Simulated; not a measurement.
Reactions of `BC1(B)C[SiH2]1`.

Isolated molecules relaxed with PBE0-D4/def2-TZVP; ΔE leaves out vibrations. CBS: MP2 limit from def2 TZ/QZ plus the TZ coupled-cluster correction, frozen cores. This one scheme is used for every species. Elements past krypton have def2 core potentials. For Se, Te outer-core shells are correlated without core-valence functions, which leaves a few kJ/mol of doubt a bond. Scalar relativity is left out up to krypton. One conformer a species, not always the lowest.

Order these by ΔE at CCSD(T)/CBS, lowest first. (Best estimate.)
A. `BC1(B)C[SiH2]1` + `C=C=CN` → `BNC=C=C` + `BC1C[SiH2]1`
B. `BC1(B)C[SiH2]1` + `C[O][AlH][NH2]` → `B[NH][AlH][O]C` + `BC1C[SiH2]1`
C. `BC1(B)C[SiH2]1` + `CNCF` → `BN(C)CF` + `BC1C[SiH2]1`
D. `BC1(B)C[SiH2]1` + H₂Te → `B[TeH]` + `BC1C[SiH2]1`
E. `BC1(B)C[SiH2]1` + `O=C[SeH]` → `B[Se]C=O` + `BC1C[SiH2]1`
F. `BC1(B)C[SiH2]1` + `[AlH2][O][SiH3]` → `[BH2][AlH][O][SiH3]` + `BC1C[SiH2]1`

A (-107.5 kJ/mol), C (-97.8 kJ/mol), B (-77.6 kJ/mol), E (-48.4 kJ/mol), D (-34.5 kJ/mol), F (+78.6 kJ/mol).

Largest T1 diagnostic: 0.016, for `B[Se]C=O`.

Wall-clock times of runs on species here: PBE0-D4/def2-TZVP vibrational analysis (10 runs), 1.5 s to 3.3 min each. They ran on 2 to 4 threads of various AMD EPYC, Arm Neoverse and Intel Xeon processors (where recorded). Some shared hosts; development build.
